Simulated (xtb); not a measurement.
xtb input (GFN1-xTB):

```bash
xtb mol.xyz --gfn 1 --sp --chrg -1 --uhf 0
```
mol.xyz:
```
9

C      1.78840634    -0.24583356    -0.45933702
C      0.68480763    -0.26612590     0.29980471
C     -0.53874616     0.41479298    -0.22568568
O     -1.71505381    -0.01282462     0.51458474
H      1.85992656     0.23012145    -1.45842258
H      2.72449023    -0.71108613    -0.13973437
H     -0.74419510     0.20963982    -1.29238547
H     -0.44992986     1.50808151    -0.11222288
H     -1.27666818    -0.55116092     1.19739522
```

End of the output:

```
         :::::::::::::::::::::::::::::::::::::::::::::::::::::
         ::                     SUMMARY                     ::
         :::::::::::::::::::::::::::::::::::::::::::::::::::::
         :: total energy             -13.839177883936 Eh    ::
         :: gradient norm              0.018862489270 Eh/a0 ::
         :: HOMO-LUMO gap              3.716513108562 eV    ::
         ::.................................................::
         :: SCC energy               -13.979301471272 Eh    ::
         :: -> electrostatic           0.174824133747 Eh    ::
         :: repulsion energy           0.142268772928 Eh    ::
         :: dispersion energy         -0.002145185592 Eh    ::
         :: halogen bond corr.         0.000000000000 Eh    ::
         :: add. restraining           0.000000000000 Eh    ::
         :: total charge              -1.000000000000 e     ::
         :::::::::::::::::::::::::::::::::::::::::::::::::::::

           -------------------------------------------------
          |                Property Printout                |
           -------------------------------------------------

    * Orbital Energies and Occupations

         #    Occupation            Energy/Eh            Energy/eV
      -------------------------------------------------------------
         1        2.0000           -0.5476692             -14.9028
         2        2.0000           -0.4241322             -11.5412
         3        2.0000           -0.3828597             -10.4181
         4        2.0000           -0.3687090             -10.0331
         5        2.0000           -0.3421835              -9.3113
         6        2.0000           -0.3348180              -9.1109
         7        2.0000           -0.3049980              -8.2994
         8        2.0000           -0.2843131              -7.7366
         9        2.0000           -0.2465052              -6.7077
        10        2.0000           -0.2314555              -6.2982
        11        2.0000           -0.1660021              -4.5171
        12        2.0000           -0.1087674              -2.9597 (HOMO)
        13                          0.0278119               0.7568 (LUMO)
        14                          0.0980688               2.6686
        15                          0.1111130               3.0235
        16                          0.1300603               3.5391
Note: The following floating-point exceptions are signalling: IEEE_DENORMAL
normal termination of xtb
        17                          0.1445456               3.9333
        18                          0.1652048               4.4955
        19                          0.2853302               7.7642
        20                          0.3783724              10.2960
        21                          0.4805765              13.0772
        22                          0.5219335              14.2025
        23                          0.5532633              15.0551
       ...                                ...                  ...
        26                          0.8147198              22.1697
      -------------------------------------------------------------
                  HL-Gap            0.1365793 Eh            3.7165 eV
             Fermi-level           -0.0404778 Eh           -1.1015 eV

  Mulliken/CM5 charges         n(s)   n(p)   n(d)
     1C    -0.10390 -0.19840   1.011  3.093  0.000
     2C    -0.51400 -0.52897   1.315  3.199  0.000
     3C     0.22995  0.14971   0.983  2.787  0.000
     4O    -0.63182 -0.83678   1.728  4.904  0.000
     5H    -0.08213 -0.03231   1.082  0.000  0.000
     6H    -0.08009 -0.02890   1.080  0.000  0.000
     7H    -0.04492  0.01597   1.045  0.000  0.000
     8H    -0.04672  0.01426   1.047  0.000  0.000
     9H     0.27362  0.44542   0.726  0.000  0.000

Wiberg/Mayer (AO) data.
largest (>0.10) Wiberg bond orders for each atom

 ---------------------------------------------------------------------------
     #   Z sym  total        # sym  WBO       # sym  WBO       # sym  WBO
 ---------------------------------------------------------------------------
     1   6 C    3.960 --     2 C    1.972     6 H    0.978     5 H    0.957
     2   6 C    3.209 --     1 C    1.972     3 C    1.021     9 H    0.105
     3   6 C    3.881 --     2 C    1.021     8 H    0.967     7 H    0.967
                             4 O    0.900
     4   8 O    1.856 --     3 C    0.900     9 H    0.885
     5   1 H    1.002 --     1 C    0.957
     6   1 H    1.043 --     1 C    0.978
     7   1 H    1.030 --     3 C    0.967
     8   1 H    1.040 --     3 C    0.967
     9   1 H    1.002 --     4 O    0.885     2 C    0.105
 ---------------------------------------------------------------------------

Topologies differ in total number of bonds
Writing topology from bond orders to xtbtopo.mol

 dipole moment from electron density (au)
     X       Y       Z
  -0.3145   0.3694  -0.4144  total (Debye):    1.622

           -------------------------------------------------
          | TOTAL ENERGY              -13.839177883936 Eh   |
          | GRADIENT NORM               0.018862489270 Eh/α |
          | HOMO-LUMO GAP               3.716513108562 eV   |
           -------------------------------------------------

------------------------------------------------------------------------
------------------------------------------------------------------------
 total:
 SCF:
```
